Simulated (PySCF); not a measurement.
Members of one family of related compounds. Method used: TDDFT CAM-B3LYP/def2-SVPD, vertical, gas phase, core orbitals frozen in the response in PySCF. Geometries: PBE0-D3(BJ)/def2-SVP; one conformer of each isolated species. Triplets are in the Tamm–Dancoff approximation. Relativistic effects are left out although some hold elements past zinc.

**Question.** Rank by computed lowest singlet excitation energy, lowest first.
A. `O[B](O)[GeH2][O][SiH3]`
B. `CN(C)[C](=O)[GeH2][O][SiH3]`
C. `O=[CH][GeH2][O][SiH3]`
D. `[SiH3][O][GeH2][N]1CCCC1`
E. `FC(F)([C](F)(F)[GeH2][O][SiH3])F`

**Answer.** C (3.28 eV), B (5.12 eV), D (5.98 eV), A (6.30 eV), E (6.98 eV).

| SMILES | S1 (eV) | first f ≥ 0.01 (nm) | α (au) | f (S1) | HOMO (eV) | gap (eV) | S1 mainly |
| --- | --- | --- | --- | --- | --- | --- | --- |
| O=[CH][GeH2][O][SiH3] | 3.28 | 173 | 75.3 | 0.001 | -8.67 | 7.98 | H→L (94%) |
| CN(C)[C](=O)[GeH2][O][SiH3] | 5.12 | 196 | 109.3 | 0.004 | -8.57 | 9.22 | H→L+1 (81%) |
| [SiH3][O][GeH2][N]1CCCC1 | 5.98 | 207 | 111.1 | 0.011 | -7.86 | 8.87 | H→L (73%) |
| O[B](O)[GeH2][O][SiH3] | 6.30 | 175 | 83.8 | 0.004 | -9.42 | 9.42 | H→L+1 (53%) |
| FC(F)(F)[C](F)(F)[GeH2][O][SiH3] | 6.98 | 157 | 86.2 | 0.000 | -10.15 | 10.40 | H→L (91%) |

H and L stand for HOMO and LUMO.

Mean S1 by what the SMILES shows (count): single bonds only 6.42 eV (3); a double or triple bond but no aromatic ring 4.20 eV (2).


Run times: 5 timed runs behind this (TDDFT CAM-B3LYP/def2-SVPD; inputs of 11 to 21 atoms) took 56 s to 9.1 min of wall time each (median 5.6 min), on one thread of various Arm Neoverse and Intel Xeon processors. The hosts were shared with other jobs, which can slow a run.
